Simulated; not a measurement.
Results of a calculation; reference values are marked as such.
All-electron atom: Cf82+ in [Ne] 3s2 3p4.

Code: a radial shooting solver on a logarithmic mesh with Libxc functionals. Model: non-relativistic Kohn-Sham, TPSS, spin-polarised, spherical densities, point nucleus; open shells are filled with parallel spins first (spin-orbit coupling, left out, can overturn this in heavy ions); meta-GGA in the generalised Kohn-Sham scheme; relativity is left out, which matters for an element this heavy.

Energy parts (eV):
part                       energy
total                  -570341.02
kinetic                 570320.78
electron-nucleus      -1178965.00
Hartree                  43856.92
exchange-correlation     -5553.72

Orbitals (lengths in bohr, moments of r in powers of bohr; r(max) is where P^2 peaks):
[
 {"orbital": "1s up", "occ.": "1", "eigenvalue (eV)": "-122203.7", "<1/r>": "97.47", "<r^2>": "0.0003174", "r(max)": "0.01024"},
 {"orbital": "1s down", "occ.": "1", "eigenvalue (eV)": "-122193.9", "<1/r>": "97.47", "<r^2>": "0.0003174", "r(max)": "0.01024"},
 {"orbital": "2s up", "occ.": "1", "eigenvalue (eV)": "-27413.60", "<1/r>": "23.45", "<r^2>": "0.004739", "r(max)": "0.05500"},
 {"orbital": "2s down", "occ.": "1", "eigenvalue (eV)": "-27408.64", "<1/r>": "23.45", "<r^2>": "0.004736", "r(max)": "0.05500"},
 {"orbital": "2p up", "occ.": "3", "eigenvalue (eV)": "-26888.04", "<1/r>": "23.43", "<r^2>": "0.003468", "r(max)": "0.04252"},
 {"orbital": "2p down", "occ.": "3", "eigenvalue (eV)": "-26878.73", "<1/r>": "23.42", "<r^2>": "0.003467", "r(max)": "0.04253"},
 {"orbital": "3s up", "occ.": "1", "eigenvalue (eV)": "-11439.79", "<1/r>": "9.989", "<r^2>": "0.02503", "r(max)": "0.1422"},
 {"orbital": "3s down", "occ.": "1", "eigenvalue (eV)": "-11410.06", "<1/r>": "9.975", "<r^2>": "0.02508", "r(max)": "0.1423"},
 {"orbital": "3p up", "occ.": "3", "eigenvalue (eV)": "-11232.09", "<1/r>": "9.940", "<r^2>": "0.02241", "r(max)": "0.1324"},
 {"orbital": "3p down", "occ.": "1", "eigenvalue (eV)": "-11201.63", "<1/r>": "9.933", "<r^2>": "0.02244", "r(max)": "0.1324"}
]

The highest occupied level is 3p down at -11201.6 eV. The density falls to 0.001 e/bohr^3 at r = 0.45 bohr. Summed over all electrons, <r^2> = 0.1707 bohr^2, which gives a Langevin (diamagnetic) susceptibility term of -0.135 x 10^-6 cm^3/mol. Spin moment in Bohr magnetons: 2. The electron density at the nucleus is 6.799e+05 e/bohr^3. Virial ratio -V/T = 2.00004. For comparison, the ionisation energy in NIST's Atomic Spectra Database is 11650 eV (theoretical). In exact Kohn-Sham theory the highest level is minus the ionisation energy, but local and semilocal functionals leave it too shallow, through self-interaction and a potential that decays too fast; potentials with the right tail come closer.

Timing: the run behind this needed 0.07 s (wall time) on one thread (processor not recorded).
